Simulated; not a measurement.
Reactions of C2Cl2GeN2 (`N#[C][Ge]([Cl])([Cl])[C]#N`).

Gas-phase electronic energies from the program, PBE0-D4/def2-TZVP geometries. CCSD(T)/CBS adds triple-zeta CCSD(T) − MP2 to the extrapolated MP2 energy (def2 sets, frozen cores). This one scheme is used for every species. DFT in def2-TZVPP. For Ge, Se outer-core shells are correlated without core-valence functions, which leaves a few kJ/mol of doubt a bond. Scalar relativity is left out up to krypton. One conformer a species, not always the lowest.

| reaction | MP2/CBS(def2) (kJ/mol) | PBE0-D4 (kJ/mol) | CCSD(T)/CBS(def2) (kJ/mol) |
| --- | --- | --- | --- |
| `N#[C][Ge]([Cl])([Cl])[C]#N` + `C[SeH]` → `C[Se]C#N` + `N#[C][GeH]([Cl])[Cl]` | 15 | 8 | 16 |
| `N#[C][Ge]([Cl])([Cl])[C]#N` + H–F → `N#[C][Ge]([F])([Cl])[Cl]` + `C#N` | -47 | -54 | -53 |
| `N#[C][Ge]([Cl])([Cl])[C]#N` + `CCO` → `CCOC#N` + `N#[C][GeH]([Cl])[Cl]` | 67 | 43 | 62 |
| `N#[C][Ge]([Cl])([Cl])[C]#N` + `C#N` → `N#[C][Ge]([Cl])([C]#N)[C]#N` + HCl | 69 | 71 | 67 |

Largest T1 diagnostic: 0.014, for `C#N`.

Wall-clock times of runs on species here: PBE0-D4/def2-TZVP vibrational analysis (11 runs), 1.2 s to 3.9 min each. They ran on 2 to 4 threads of AMD EPYC 9R45 or Arm Neoverse V2 (where recorded). Some shared hosts; development build.
